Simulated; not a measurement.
Reactions of `OC(Cl)=C[SiH3]`.

Isolated molecules relaxed with PBE0-D4/def2-TZVP; ΔE leaves out vibrations. CBS: MP2 limit from def2 TZ/QZ plus the TZ coupled-cluster correction, frozen cores. This one scheme is used for every species. Double bonds are as drawn, so ΔE can hold a change between cis and trans. Functionals use def2-TZVPP. For Se outer-core shells are correlated without core-valence functions, which leaves a few kJ/mol of doubt a bond. Scalar relativity is left out up to krypton. Each species was taken in one conformer, which may not be the lowest.

```tsv
reaction	PBE-D4 (kcal/mol)	B2PLYP (kcal/mol)	PBE0-D4 (kcal/mol)	r2SCAN-D4 (kcal/mol)	CCSD(T)/CBS(def2) (kcal/mol)
`O/C(Cl)=C/[SiH3]` + `NB[SeH]` → `[SiH3]NB[SeH]` + `C=C(O)Cl`	-4.4	-7.3	-5.4	-5.5	-7.1
`O/C(Cl)=C/[SiH3]` + `C=N` → `N=CC(O)=C[SiH3]` + HCl	-11.8	-12.0	-12.1	-12.4	-12.2
`O/C(Cl)=C/[SiH3]` + `C1N[SiH2][SiH2]1` → `[SiH3][SiH]1NC[SiH2]1` + `C=C(O)Cl`	-0.2	2.8	0.3	1.8	2.5
`O/C(Cl)=C/[SiH3]` + `[CH3][AlH][SH]` → `[CH3][AlH][S][SiH3]` + `C=C(O)Cl`	-10.8	-10.8	-11.6	-11.1	-11.5
`O/C(Cl)=C/[SiH3]` + `B[SiH2]CS` → `B[SiH2]CS[SiH3]` + `C=C(O)Cl`	-9.8	-9.4	-10.1	-9.5	-9.8
`O/C(Cl)=C/[SiH3]` + `CO[SiH](O)O` → `CO[SiH](O)O[SiH3]` + `C=C(O)Cl`	-17.4	-22.2	-19.2	-20.3	-21.5
`O/C(Cl)=C/[SiH3]` + `C[SiH](N)S` → `C[SiH](S)N[SiH3]` + `C=C(O)Cl`	-8.3	-10.4	-9.4	-9.4	-10.6
```

Largest T1 diagnostic: 0.013, for `N=CC(O)=C[SiH3]`.

Wall-clock times of runs on species here (2 to 14 atoms): PBE-D4/def2-TZVPP single point (17 runs), 0.25 to 5 s each on 2 to 4 threads, plus one NVIDIA H100 GPU for 2 of the runs; PBE0-D4/def2-TZVP vibrational analysis (10 runs), 1.5 s to 4.1 min each on 2 to 4 threads. They ran on various AMD EPYC, Arm Neoverse and Intel Xeon processors (where recorded). Some hosts and some GPUs were shared with other jobs. The program was a development build.
